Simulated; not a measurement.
Basis sets compared for Fe(C5H4OMe)2 (C12H14FeO2). The state is a singlet with charge 0. Geometry PBE-D4/def2-SVP. The program on 2 threads of AMD EPYC 7R13 on a shared host and a share (18 GiB) of an NVIDIA H100 80GB HBM3; times are rough, and most runs start from earlier orbitals.

Cartesian coordinates in Å:
```
C -1.216 0.106 1.683
C -1.589 2.264 2.538
C -0.545 -1.168 1.658
C -0.875 -1.814 0.415
C -1.720 -0.922 -0.338
C -1.926 0.275 0.438
C 1.695 -0.470 -1.108
C 1.413 -2.130 -2.749
C 2.091 -0.008 0.196
C 1.540 1.309 0.382
C 0.776 1.640 -0.794
C 0.860 0.536 -1.718
Fe 0.061 -0.046 0.073
O -1.158 0.933 2.759
O 2.113 -1.660 -1.612
H -1.008 2.746 1.719
H -1.421 2.818 3.481
H -2.672 2.313 2.282
H 0.086 -1.560 2.464
H -0.532 -2.807 0.096
H -2.141 -1.115 -1.334
H -2.521 1.144 0.133
H 0.322 -2.225 -2.541
H 1.826 -3.126 -2.995
H 1.550 -1.459 -3.629
H 2.717 -0.572 0.898
H 1.671 1.940 1.270
H 0.224 2.573 -0.966
H 0.380 0.485 -2.702
```

Single mean-field runs in def2-TZVP are fitted with def2-universal-jkfit. The restricted singlet is unstable towards broken spin symmetry in Hartree–Fock (as tested in another run); at PBE-D4/def2-SVP, PBE-D4/def2-TZVP, PBE0-D4/def2-SVP, PBE0-D4/def2-TZVP this wasn't settled. No other spin state of charge 0 was run. Another isomer (singlet) lies 0.73 eV lower at PBE0-D4/def2-TZVP; other spin states weren't run for this one.

Binding counts from free atoms (C triplet, Fe quintet, O triplet, H doublet) in the same basis, without a counterpoise term.

```
           level  functions  energy (Eh)  HOMO (eV)  LUMO (eV)  binding per atom (eV)  wall time
 PBE-D4/def2-SVP        297   -1878.3408      -3.96      -1.08                   4.96      2.1 s
PBE0-D4/def2-SVP        297   -1878.3486      -5.66       0.35                   4.79        2 s
```

Estimate the rows for PBE-D4/def2-TZVP (with forces), PBE0-D4/def2-TZVP.


| level | functions | energy (Eh) | HOMO (eV) | LUMO (eV) | binding per atom (eV) | wall time |
| --- | --- | --- | --- | --- | --- | --- |
| PBE-D4/def2-TZVP (with forces) | 563 | -1879.1803 | -4.09 | -1.23 | 4.88 | 3.6 s |
| PBE0-D4/def2-TZVP | 563 | -1879.1778 | -5.71 | 0.25 | 4.72 | 2.6 s |
